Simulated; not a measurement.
All-electron atom: At- in [Rn].

Method: scalar-relativistic Kohn-Sham, LDA (Slater exchange, VWN5 correlation), spin-polarised, spherical densities, finite nucleus; Fermi nuclear charge, rms radius 5.5391 fm; hard spherical wall at 15 bohr; computed with a radial shooting solver on a logarithmic mesh with Libxc functionals.

Energy parts (eV):
total: -621730.10
kinetic: 709571.14
electron-nucleus: -1558278.74
Hartree: 237846.03
exchange-correlation: -10868.54

Orbitals (lengths in bohr, moments of r in powers of bohr; <r^-3> diverges for s and p1/2; r(max) is where P^2 peaks):
\begin{tabular}{lrrrrrr}
orbital & occ. & eigenvalue (eV) & <r^-3> & <r^4> & <r^2> & r(max) \\ \hline
1s & 2 & -95776.08 & - & 2.961e-07 & 0.0003257 & 0.009311 \\
2s & 2 & -17360.41 & - & 0.00004206 & 0.004916 & 0.05437 \\
2p & 6 & -14776.93 & 34140 & 0.00003572 & 0.004238 & 0.04556 \\
3s & 2 & -4229.915 & - & 0.001500 & 0.03156 & 0.1534 \\
3p & 6 & -3496.615 & 8029 & 0.001701 & 0.03297 & 0.1542 \\
3d & 10 & -2779.811 & 952.2 & 0.001305 & 0.02733 & 0.1257 \\
4s & 2 & -989.6663 & - & 0.03197 & 0.1491 & 0.3436 \\
4p & 6 & -749.3324 & 2019 & 0.04325 & 0.1716 & 0.3637 \\
4d & 10 & -481.0932 & 213.8 & 0.05671 & 0.1906 & 0.3685 \\
4f & 14 & -187.4169 & 45.02 & 0.08091 & 0.2072 & 0.3270 \\
5s & 2 & -179.0963 & - & 0.6884 & 0.6952 & 0.7354 \\
5p & 6 & -109.4712 & 412.8 & 1.189 & 0.9009 & 0.8190 \\
5d & 10 & -32.3113 & 31.04 & 3.438 & 1.453 & 0.9655 \\
6s & 2 & -12.4256 & - & 30.00 & 4.395 & 1.713 \\
6p & 6 & -0.1819 & 34.67 & 192.0 & 9.820 & 2.209 \\
7s & 0 & 2.8355 & - & 7452 & 75.69 & 8.340 \\
6d & 0 & 4.0395 & 0.01860 & 11170 & 97.18 & 10.16 \\
5f & 0 & 5.0021 & 0.001255 & 13780 & 110.9 & 10.81 \\
\end{tabular}

The highest occupied level is 6p at -0.182 eV. The pressure on the wall is 0.000227 GPa. Summed over all electrons, <r^2> = 95.74 bohr^2, which gives a Langevin (diamagnetic) susceptibility term of -75.8 x 10^-6 cm^3/mol. The electron density at the nucleus is 3.79e+06 e/bohr^3 (large components only). The density falls to 0.001 e/bohr^3 at r = 5.07 bohr.

Time and hardware: the calculation behind this took 0.41 s on one thread (processor not recorded).
